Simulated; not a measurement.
Gas-phase electronic energies from the program, PBE0-D4/def2-TZVP geometries. CCSD(T)/CBS is the MP2 limit (def2-TZVPP, def2-QZVPP) plus CCSD(T) − MP2 in def2-TZVPP, frozen cores. This one scheme is used for every species. Functionals use def2-TZVPP. One conformer a species, not always the lowest. Close contacts that the SMILES don't draw, and that count in the energies: H···Al 1.99 Å in `[AlH2][SiH2][SiH]1C[SiH2]1`.

Consider the formal exchange of groups at the Si–Si bond: `[AlH2][SiH2][SiH]1C[SiH2]1` + `C#C` → `C#C[SiH2][AlH2]` + `C1[SiH2][SiH2]1`.

`[AlH2][SiH2][SiH]1C[SiH2]1`:

Z-matrix (Å, degrees):
```
Si
Si 1 2.310
Al 1 2.472 2 97.3
H 1 1.493 2 111.5 3 -122.4
H 1 1.490 2 108.2 3 118.8
Si 2 2.252 1 100.9 3 -14.9
C 2 1.911 1 109.5 3 39.3
H 2 1.485 1 129.5 3 -167.1
H 3 1.588 1 119.3 2 115.4
H 3 1.590 1 117.7 2 -79.7
H 6 1.524 2 113.1 1 4.6
H 6 1.481 2 138.4 1 -156.4
H 7 1.086 2 120.3 1 28.6
H 7 1.091 2 113.3 1 164.3
```

`C#C`:

Cartesian coordinates in Å:
```
C -0.314 -0.164 -0.483
C 0.314 0.164 0.483
H -0.872 -0.456 -1.341
H 0.872 0.456 1.341
```

`C#C[SiH2][AlH2]`:

```xyz
9

C     0.095   -1.998    1.407
C    -0.354   -1.235    0.585
Si   -0.898    0.020   -0.634
Al    0.916    1.671   -0.491
H     0.472   -2.685    2.130
H    -2.239    0.518   -0.220
H    -1.041   -0.648   -1.956
H     2.208    1.515   -1.400
H     0.842    2.843    0.578
```

`C1[SiH2][SiH2]1`:

Cartesian coordinates in Å:
```
C 0.914 0.050 -0.373
Si -0.822 -0.655 -0.671
Si -0.177 0.600 1.078
H 1.707 -0.662 -0.154
H 1.257 0.825 -1.056
H -0.957 -2.127 -0.568
H -1.576 -0.081 -1.810
H -0.483 2.048 1.156
H 0.137 0.002 2.397
```

| level | ΔE (kJ/mol) |
| --- | --- |
| r2SCAN-D4 | 10.8 |
| CCSD/def2-TZVPP | -3.2 |

Question: What does CCSD(T)/CBS give? (Estimate.)

Answer: the program gave: +6.7 kJ/mol. The listed levels differ from it by 4.1, -9.9 kJ/mol.

Largest T1 diagnostic among the species: 0.014.

The D4 term adds +16.4 kJ/mol with B3LYP and +9.0 kJ/mol with PBE0; it sums over pairs of atoms, weighted by their polarisabilities, and B3LYP, whose exchange is more repulsive, gets the larger term. In def2-TZVPP, CCSD(T) changes the Hartree–Fock value by +46.7 kJ/mol (the triples alone add +7.4 kJ/mol) and MP2 changes it by +43.8 kJ/mol.

B3LYP here is the variant with VWN-RPA as its local correlation; programs differ in this.

CCSD(T)/CBS has its own doubt, a few kJ/mol and more with outer-core shells, so smaller differences from it don't rank the levels.

Wall-clock times of runs on species here (4 to 14 atoms): PBE0-D4/def2-TZVPP single point (4 runs), 0.4 to 6.5 s each on 2 to 4 threads; r2SCAN-D4/def2-TZVPP single point (4 runs), 0.65 to 11 s each on 2 to 4 threads; CCSD(T)/def2-QZVPP single point, 10 s on 2 threads; MP2/def2-QZVPP single point (3 runs), 18 to 40 s each on 2 to 4 threads; CCSD(T)/def2-TZVPP single point (4 runs), 1.1 s to 8.1 min each on 2 to 4 threads; PBE0-D4/def2-TZVP vibrational analysis (3 runs), 6 s to 4.1 min each on 2 threads. They ran on various AMD EPYC and Arm Neoverse processors (where recorded). Some hosts were shared, and the program was a development build.
